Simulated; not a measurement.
Consider the substitution at a C–N bond: `NCCN` + `BN` → `BNCCN` + NH₃.

Isolated molecules relaxed with PBE0-D4/def2-TZVP; ΔE leaves out vibrations. CCSD(T)/CBS adds triple-zeta CCSD(T) − MP2 to the extrapolated MP2 energy (def2 sets, frozen cores). This one scheme is used for every species. Functionals use def2-TZVPP. B3LYP here is the variant with VWN-RPA as its local correlation; programs differ in this. One conformer a species, not always the lowest.

| level | ΔE (kcal/mol) | difference from CCSD(T)/CBS |
| --- | --- | --- |
| PBE-D4 | -4.3 | 0.3 |
| r2SCAN-D4 | -4.1 | 0.5 |
| PBE0-D4 | -4.2 | 0.4 |
| B3LYP-D4 | -4.1 | 0.5 |
| ωB97X-V | -3.9 | 0.7 |
| ωB97M-V | -4.0 | 0.6 |
| B2PLYP | -3.9 | 0.7 |
| PBE | -3.7 | 0.9 |
| r2SCAN | -3.9 | 0.7 |
| PBE0 | -3.7 | 0.9 |
| B3LYP | -3.3 | 1.3 |
| HF/def2-TZVPP | -2.4 | 2.2 |
| MP2/def2-TZVPP | -4.9 | -0.3 |
| SCS-MP2/def2-TZVPP | -4.4 | 0.2 |
| CCSD/def2-TZVPP | -4.2 | 0.4 |
| CCSD(T)/def2-TZVPP | -4.5 | 0.1 |
| HF/def2-QZVPP | -2.4 | 2.2 |
| MP2/def2-QZVPP | -4.9 | -0.3 |
| SCS-MP2/def2-QZVPP | -4.4 | 0.2 |
| HF/CBS(def2) | -2.4 | 2.2 |
| MP2/CBS(def2) | -4.9 | -0.3 |
| CCSD/CBS(def2) | -4.2 | 0.4 |
| CCSD(T)/CBS | -4.6 | 0 |

Largest T1 diagnostic among the species: 0.012.

The D4 term adds −0.8 kcal/mol with B3LYP and −0.5 kcal/mol with PBE0; it sums over pairs of atoms, weighted by their polarisabilities, and B3LYP, whose exchange is more repulsive, gets the larger term. In def2-TZVPP, CCSD(T) changes the Hartree–Fock value by −2.1 kcal/mol (the triples alone add −0.3 kcal/mol) and MP2 changes it by −2.4 kcal/mol.

CCSD(T)/CBS has its own doubt, a few kJ/mol and more with outer-core shells, so smaller differences from it don't rank the levels.

Wall-clock times of runs on species here (4 to 14 atoms): PBE0-D4/def2-TZVPP single point (4 runs), 0.46 to 3.7 s each; r2SCAN-D4/def2-TZVPP single point (4 runs), 1.1 to 5.5 s each; PBE0-D4/def2-TZVP vibrational analysis (3 runs), 7.5 s to 1.8 min each; CCSD(T)/def2-TZVPP single point (4 runs), 1.6 s to 4.2 min each. They ran on 2 to 4 threads of various AMD EPYC and Arm Neoverse processors (where recorded). Some hosts were shared, so the times are rough. The program was a development build.
